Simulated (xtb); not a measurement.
Input for xtb:
```
$ xtb mol.xyz --gfn 0 --alpb toluene --json

# file mol.xyz
12

Cl    -1.64657899    -2.57122596    -0.80160105
B     -0.74801581    -1.16806888    -0.36415518
N     -1.39762621     0.07263285    -0.12954413
B     -0.67801320     1.24217779     0.23197843
Cl    -1.49248487     2.73435911     0.51064538
N      0.73311727     1.14480397     0.35690215
B      1.42602901    -0.07410891     0.13217674
Cl     3.13906386    -0.16313315     0.29095568
N      0.66450893    -1.21743683    -0.22735802
H     -2.40215759     0.12483707    -0.22265281
H      1.26003878     1.96762163     0.61342239
H      1.14211880    -2.09245870    -0.39076958
```

**Question.** What does this run give for the partial charges in atom order, HOMO-LUMO gap, total energy?

**Answer.** 
| Property | Value |
|---|---|
| partial charges in atom order | Cl1 -0.12, B2 0.30, N3 -0.52, B4 0.30, Cl5 -0.12, N6 -0.52, B7 0.30, Cl8 -0.12, N9 -0.52, H10 0.35, H11 0.35, H12 0.35 |
| HOMO-LUMO gap | 6.08 eV |
| total energy | -27.6860 Eh |

Although the input asks for toluene, this GFN0-xTB run reports a solvation free energy of zero, so its values shouldn't be read as showing a solvent effect.
